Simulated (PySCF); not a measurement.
Can point charges reproduce the dipole moment of `C[S](C)->[Cu]1[O]C(=CC(=[O]->1)C(F)(F)F)C(F)(F)F` (Cu(hfac)(SMe2))?

Coordinates (PBE0-D3(BJ)/def2-SVP, Å) and charges (e) from the PBE0/pcSseg-1 (pcSseg-2 on Cu) density (PySCF):

```tsv
atom	x	y	z	Mulliken	IAO	Hirshfeld	ESP-fitted
Cu1	-0.034	-1.052	-0.332	+0.4835	+0.6373	+0.2506	+0.5371
O2	1.705	-0.326	-0.822	-0.5749	-0.5439	-0.2457	-0.6058
C3	1.918	0.898	-0.975	+0.2253	+0.2852	+0.0867	+0.6300
C4	3.362	1.206	-1.401	+0.8615	+0.7847	+0.2485	+0.4157
F5	3.638	0.588	-2.548	-0.2613	-0.2705	-0.0922	-0.1685
F6	4.216	0.764	-0.480	-0.2624	-0.2712	-0.0931	-0.1668
F7	3.587	2.509	-1.574	-0.2643	-0.2785	-0.0783	-0.1642
C8	1.038	1.976	-0.814	-0.2954	-0.3728	-0.1535	-0.7681
C9	-0.305	1.823	-0.434	+0.2233	+0.2891	+0.0866	+0.5629
C10	-1.138	3.101	-0.234	+0.8538	+0.7806	+0.2476	+0.4198
F11	-2.304	2.998	-0.864	-0.2602	-0.2695	-0.0922	-0.1748
F12	-0.526	4.199	-0.679	-0.2634	-0.2780	-0.0785	-0.1515
F13	-1.386	3.273	1.066	-0.2668	-0.2751	-0.0966	-0.1789
O14	-0.936	0.771	-0.206	-0.5556	-0.5604	-0.2490	-0.5213
H15	1.415	2.981	-0.989	+0.1317	+0.1785	+0.0225	+0.2022
S16	-1.313	-2.775	0.124	-0.0666	+0.1740	+0.1028	-0.1217
C17	-2.672	-1.992	1.025	-0.3535	-0.5071	-0.1063	-0.3126
C18	-0.522	-3.720	1.446	-0.3565	-0.5072	-0.1059	-0.4557
H19	-2.294	-1.424	1.886	+0.1614	+0.1628	+0.0553	+0.1362
H20	-3.399	-2.750	1.348	+0.1595	+0.1582	+0.0535	+0.1623
H21	-3.147	-1.292	0.326	+0.1837	+0.1842	+0.0631	+0.1577
H22	-0.233	-3.067	2.281	+0.1607	+0.1609	+0.0556	+0.1686
H23	-1.203	-4.509	1.796	+0.1613	+0.1608	+0.0550	+0.2030
H24	0.376	-4.180	1.015	+0.1751	+0.1779	+0.0631	+0.1946
```

Task: Compute μ = Σ q r for each scheme (1 e·Å = 4.803 D) and compare with the dipole of the full density.

Result: The full density gives (-2.98, -5.22, 2.97) D, 6.70 D in size; dipole vectors point from the negative to the positive end.

```csv
scheme,μx,μy,μz,size (D),share of the full size (%),angle to the full dipole (°)
Mulliken,-3.09,-5.11,3.20,6.78,101,2
IAO,-2.84,-6.60,1.74,7.39,110,14
Hirshfeld,-2.92,-5.87,1.99,6.85,102,10
ESP-fitted,-3.03,-5.33,2.99,6.82,102,0
```

Task: Which set comes closest?

Result: Length of the difference vector: ESP-fitted 0.12 D, Mulliken 0.27 D, Hirshfeld 1.18 D, IAO 1.86 D. Closest: ESP-fitted. ESP charges are fitted to the potential around the molecule, whose slowest-falling term is the dipole's. 

Task: What is left for the Hirshfeld atoms' own dipoles?

Result: The shares of the density sum to the whole, so what Σ q r misses lies in dipoles about the nuclei. The atomic dipoles sum to (-2.98, -5.22, 2.97) − (-2.92, -5.87, 1.99) = (-0.06, 0.65, 0.98) D, 1.18 D in size.

Task: With the origin at the mean of the coordinates, (-0.007, 0.000, -0.002) Å, which are the largest single terms, by size, of the ESP-fitted dipole along the direction of the full one?

Result: C8 +8.72, C18 -8.24, C4 -6.10, C3 -6.01, C17 -4.79 D; all 24 atoms together +6.82 D. The single terms depend on the origin, their sum doesn't.

Task: Give the size of the full dipole in other units.

Result: 6.70 D = 2.637 au = 1.395 e·Å = 22.36 × 10⁻³⁰ C·m.

Isolated species at its PBE0-D3(BJ)/def2-SVP geometry, gas phase.

Time and hardware: the PBE0/pcSseg-1 Cu:pcSseg-2 NMR shielding run behind this (24 atoms in its input) took 2.1 min of wall time on 2 threads of Intel Xeon 6975P-C, with a peak memory of 3.2 GiB. The host was shared with other jobs, which can slow a run.
